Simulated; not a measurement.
Reactions of C$_{2}$H$_{7}$InO (`CC[O][InH2]`).

Isolated molecules relaxed with PBE0-D4/def2-TZVP; ΔE leaves out vibrations. CCSD(T)/CBS adds triple-zeta CCSD(T) − MP2 to the extrapolated MP2 energy (def2 sets, frozen cores). This one scheme is used for every species. DFT in def2-TZVPP. def2 core potentials past Kr. For Ga, Ge, I, In outer-core shells are correlated without core-valence functions, which leaves a few kJ/mol of doubt a bond. Scalar relativity is left out up to krypton. One conformer a species, not always the lowest. Close contacts that the SMILES don't draw, and that count in the energies: In···N 2.39 Å in `N[SiH2][NH][InH2]`.

| reaction | B2PLYP (kcal/mol) | ωB97M-V (kcal/mol) | PBE0-D4 (kcal/mol) | PBE-D4 (kcal/mol) | CCSD(T)/CBS(def2) (kcal/mol) |
| --- | --- | --- | --- | --- | --- |
| `CC[O][InH2]` + `N[SiH2]N` → `N[SiH2][NH][InH2]` + `CCO` | -2.9 | -4.9 | -4.9 | -3.0 | -5.9 |
| `CC[O][InH2]` + `CNC` → `C[N](C)[InH2]` + `CCO` | 3.4 | 3.6 | 3.0 | 3.0 | 2.7 |
| `CC[O][InH2]` + `[NH2][GaH][OH]` → `[OH][GaH][NH][InH2]` + `CCO` | -0.3 | 0.2 | -0.3 | 0.6 | -0.4 |
| `CC[O][InH2]` + `C[Si](O)(F)Cl` → `CCO[Si](C)(F)Cl` + `[OH][InH2]` | -2.6 | -2.8 | -2.4 | -2.1 | -2.3 |
| `CC[O][InH2]` + H–F → `[F][InH2]` + `CCO` | -11.7 | -11.6 | -10.9 | -10.7 | -8.8 |
| `CC[O][InH2]` + HI → `CCI` + `[OH][InH2]` | -12.2 | -11.2 | -11.5 | -11.6 | -13.2 |
| `CC[O][InH2]` + CH₃NH₂ → `C[NH][InH2]` + `CCO` | 3.2 | 3.2 | 2.8 | 3.3 | 3.3 |
| `CC[O][InH2]` + `[OH][Ga]([Cl])[Cl]` → `C[O][Ga]([Cl])[Cl]` + `C[O][InH2]` | 15.3 | 16.3 | 16.2 | 15.6 | 16.9 |
| `CC[O][InH2]` + `O[SiH3]` → `[SiH3][O][InH2]` + `CCO` | -7.0 | -6.8 | -6.5 | -5.3 | -6.6 |
| `CC[O][InH2]` + `C[O][GeH]([OH])[Cl]` → `C[O][GeH]([Cl])[O]C` + `C[O][InH2]` | 14.3 | 15.0 | 15.2 | 14.7 | 15.8 |

Largest T1 diagnostic: 0.017, for `[OH][InH2]`.

Wall times of runs on species here (2 to 15 atoms): PBE-D4/def2-TZVPP single point (24 runs), 0.2 to 6.5 s each on 2 to 4 threads, plus one NVIDIA H100 GPU for 2 of the runs; PBE0-D4/def2-TZVP vibrational analysis (22 runs), 1.2 s to 5.3 min each on 2 to 4 threads. They ran on various AMD EPYC, Arm Neoverse and Intel Xeon processors (where recorded). Some hosts and some GPUs were shared, and the program was a development build.
